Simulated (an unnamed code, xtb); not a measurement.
One start relaxed at several levels (xtb for GFN2-xTB, else the unnamed code in def2-TZVP; the unnamed code runs restricted): C2H11NSi2 (intended: SMILES C[SiH2]NC[SiH3]), torsions set: C1-Si2-N3-C4 = -120 deg, Si2-N3-C4-Si5 = -120 deg, H6-C1-Si2-N3 = -60 deg.

```xyz
16

C     -0.9185    -2.5561     1.0011
Si     0.1404    -1.4385    -0.0533
N      0.1256     0.2243     0.6416
C     -0.4073     1.2109    -0.3058
Si     0.8307     2.5700    -0.7282
H     -0.5144    -2.5812     2.0337
H     -0.9116    -3.5806     0.5756
H     -1.9582    -2.1698     1.0194
H      1.5129    -1.9636    -0.0754
H     -0.4005    -1.4106    -1.4205
H      1.1025     0.4803     0.9129
H     -0.7650     0.7230    -1.2385
H     -1.2861     1.7028     0.1604
H      0.1722     3.5782    -1.5716
H      1.3045     3.2053     0.5103
H      1.9725     2.0056    -1.4617
```
Charge 0, spin multiplicity 1.

Bonds are judged by distance (1.2 times the sum of covalent radii, 1.32 for bridging hydrogen, 1.5 where pieces are held stiffly; atoms across a flat four-ring of two O, N, S or halogen bridges, and doubly bridged s-block atoms, are not joined).

```
level     first stationary point  lowering from it (kcal/mol)  final structure  point group  C–N bonds (Å)  C–Si bonds (Å)  N–Si bonds (Å)  lowest mode (cm⁻¹)  rough cost (core-s, shared machine)
--------  ----------------------  ---------------------------  ---------------  -----------  -------------  --------------  --------------  ------------------  -----------------------------------
GFN2-xTB                 minimum                          0.0       same bonds           C1          1.451           1.906           1.721                  40                                    -
PBE                      minimum                          0.0       same bonds           C1          1.463  1.884 to 1.900           1.737                  41                                  600
PBE0                     minimum                          0.0       same bonds           C1     (withheld)      (withheld)      (withheld)                  41                                 1000
```

Q: Estimate the withheld PBE0 entries.

A: 
- PBE0, C–N bonds (Å): 1.453
- PBE0, C–Si bonds (Å): 1.872 to 1.887
- PBE0, N–Si bonds (Å): 1.722

GFN2-xTB: Another start of this set ends 2.06 kcal/mol lower at this level (same bonds; that end against this one: sorted bond angles differing by up to 10°; C–N–Si–C torsions 180° against 61°; C1).
PBE0: Another start of this set ends 0.18 kcal/mol lower at this level (same bonds; that end against this one: another conformation, C–N–Si–C torsions 173° against 66°; C1).
